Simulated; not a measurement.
Task: Ac XXXVIII, 52 electrons, occupied as [Kr] 4d10 4f6 (the NIST ground configuration). All-electron calculation, scalar-relativistic Kohn-Sham, PBE, spin-unpolarised, spherical densities, point nucleus. Program: a radial shooting solver on a logarithmic mesh with Libxc functionals. Some entries of the table are withheld. Estimate them.

| orbital | occ. | eigenvalue (hartree) | <r^2> (bohr^2) |
|---|---|---|---|
| 1s | 2 | -3988.388 | 0.0002866 |
| 2s | 2 | -778.1595 | 0.004303 |
| 2p | 6 | -661.3860 | (1) |
| 3s | 2 | -231.9605 | (2) |
| 3p | 6 | -199.2007 | 0.02897 |
| 3d | 10 | -169.6383 | 0.02400 |
| 4s | 2 | (3) | 0.1191 |
| 4p | 6 | -80.66562 | 0.1341 |
| 4d | 10 | -69.17615 | 0.1393 |
| 4f | 6 | -57.51916 | 0.1242 |

Result: 
(1) 2p <r^2> (bohr^2): 0.003790
(2) 3s <r^2> (bohr^2): 0.02738
(3) 4s eigenvalue (hartree): -91.95002

Run time: the run behind this needed 0.13 s of wall time on one thread (processor not recorded).
